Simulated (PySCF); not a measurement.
Input for PySCF:
```python
from pyscf import gto, scf, dft

mol = gto.M(
    atom='''
C    -0.000000   -0.000000   -0.483127
N     0.000000    0.000000    0.641659
H    -0.000000   -0.000000   -1.592853
''',
    basis='6-31g',
    charge=1,
    spin=1,
    verbose=4,
)

mf = dft.UKS(mol)
mf.xc = 'mn12l'
mf.kernel()
```

Problem. What does this run give for the <S^2>, HOMO energy, nuclear repulsion energy?

Solution. 
```json
{
 "<S^2>": "0.752",
 "HOMO energy": "-19.53 eV",
 "nuclear_repulsion_energy": "24.2786 Eh"
}
```

These values belong to the state on which the SCF converged, which isn't shown to be the lowest.
